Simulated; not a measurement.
The numbers below are computed, except where a source is named.
Pa II, 90 electrons, occupied as [Rn] 5f2 6d1 6f1 (not the ground configuration).

Level of theory: Dirac Kohn-Sham, BLYP, spin-unpolarised, spherical densities, finite nucleus; open shells fill j = l - 1/2 first; Fermi nuclear charge, rms radius 5.6995 fm (a radial shooting solver on a logarithmic mesh with Libxc functionals).

Energy parts (eV):
| part | energy |
|---|---|
| total | -742521.46 |
| kinetic | 902937.05 |
| electron-nucleus | -1909506.51 |
| Hartree | 276835.10 |
| exchange-correlation | -12787.10 |

Orbitals (lengths in bohr, moments of r in powers of bohr; r(90%) holds 90 % of the orbital's charge):
orbital,occ.,eigenvalue (eV),r(90%),<r^2>,small-component weight
1s1/2,2,-112647.0,0.0257,0.0002703,1.24e-01
2s1/2,2,-20959.62,0.0909,0.003988,2.92e-02
2p1/2,2,-20224.21,0.0788,0.002751,2.94e-02
2p3/2,4,-16598.33,0.0922,0.003917,2.49e-02
3s1/2,2,-5276.498,0.221,0.02579,1.00e-02
3p1/2,2,-4937.701,0.213,0.02317,9.97e-03
3p3/2,4,-4104.816,0.238,0.02931,8.66e-03
3d3/2,4,-3558.421,0.213,0.02203,8.56e-03
3d5/2,6,-3388.395,0.220,0.02367,8.23e-03
4s1/2,2,-1340.113,0.467,0.1200,3.61e-03
4p1/2,2,-1187.148,0.470,0.1198,3.51e-03
4p3/2,4,-971.2388,0.521,0.1477,3.01e-03
4d3/2,4,-724.8978,0.531,0.1477,2.80e-03
4d5/2,6,-685.0608,0.546,0.1566,2.68e-03
4f5/2,6,-361.5961,0.559,0.1518,2.34e-03
4f7/2,8,-351.3284,0.567,0.1563,2.29e-03
5s1/2,2,-301.5380,0.965,0.5215,1.14e-03
5p1/2,2,-242.5966,1.01,0.5688,1.05e-03
5p3/2,4,-192.3104,1.13,0.7024,8.82e-04
5d3/2,4,-105.7445,1.30,0.9039,6.91e-04
5d5/2,6,-98.3356,1.34,0.9628,6.54e-04
6s1/2,2,-54.2466,2.15,2.556,2.75e-04
6p1/2,2,-37.3841,2.43,3.220,2.19e-04
6p3/2,4,-29.1753,2.77,4.159,1.70e-04
5f5/2,2,-11.3880,2.53,2.963,2.64e-04
6d3/2,1,-10.7321,4.24,9.135,7.66e-05
5f7/2,0,-10.6755,2.62,3.161,2.51e-04
6d5/2,0,-10.1274,4.41,9.901,7.04e-05
6f5/2,1,-2.3235,12.5,82.85,8.16e-06
6f7/2,0,-2.3098,12.6,84.04,8.35e-06

The highest occupied level is 6f5/2 at -2.323 eV. The configuration is held as typed, so some empty levels lie below it. The density falls to 0.001 e/bohr^3 at r = 4.25 bohr.

Cost: the run behind this took 0.2 s of wall time on one thread (processor not recorded).
